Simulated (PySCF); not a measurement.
C5H7O2S (doublet state).
Cartesian coordinates in Å at the GFN2-xTB level; atoms count from 1:
```
atom  x, y, z in Å
C1    -1.7181   -0.6075   -0.6978
C2    -0.5405   -0.5094    0.2506
C3     0.7392   -1.0166   -0.2773
C4     1.8549   -0.2298   -0.0654
C5     1.6470    0.9921    0.5107
S6    -0.1113    1.2523    0.6464
O7    -0.4932    1.5864    1.9914
O8    -0.5669    2.1263   -0.4009
H9    -1.5236    0.0037   -1.5758
H10   -1.8851   -1.6378   -1.0071
H11   -2.6170   -0.2326   -0.2157
H12   -0.7760   -0.9397    1.2275
H13    0.7782   -1.9393   -0.8314
H14    2.8362   -0.5671   -0.3650
H15    2.3719    1.7272    0.7879
```

Identity: `C1[C@H](C)S([CH]C=1)(=O)=O` [radical].

Theory: UKS B3LYP, pcH-1 on C H O S, non-relativistic, mean-field spin-orbit, GIAO (PySCF 2.14.0). The structure is a single GFN2-xTB conformer in the gas phase; no vibrational or solvent corrections. The geometry wasn't refined by DFT: couplings that depend on bond lengths, twists or pyramidal angles can differ widely from those at the functional's own minimum. Stability of the SCF solution: not tested. ⟨S²⟩ is 0.774 where a pure state has 0.75.

The largest Mulliken spin populations are on C3 (+0.66), C5 (+0.60) and C4 (-0.24). The positive populations add up to 1.37 and the negative ones to -0.37, together 2S = 1. The angles at C3 add up to 360.0°, so it is planar; its axial dipolar tensor and the negative coupling of its proton fit spin in a p orbital normal to that plane.

Question: Test a(H) = Q·ρ(C) for the protons on planar carbons with a spin population beyond ±0.08.

Answer: 
| H | C | ρ(C) | a(H) (G) | a/ρ (G) |
| --- | --- | --- | --- | --- |
| H13 | C3 | +0.663 | -15.40 | -23.2 |
| H14 | C4 | -0.243 | +5.18 | -21.3 |
| H15 | C5 | +0.604 | -14.72 | -24.4 |

A least-squares line through the origin gives Q = -23.6 G with Mulliken populations. Where ρ is negative the coupling is positive.

Question: Leave H15 and its like out of the fit. How well does the relation then predict its coupling?

Answer: The other protons give Q = -23.0 G, so a = -23.0 × 0.604 ≈ -13.91 G, against the computed -14.72 G.

Couplings in gauss use g_iso = 2.0023.

Timing: the PySCF run behind this (15 atoms in its input) took 1.8 min of wall time on one thread of Arm Neoverse V2, with a peak memory of 0.96 GiB. The host was shared with other jobs, which can slow a run.
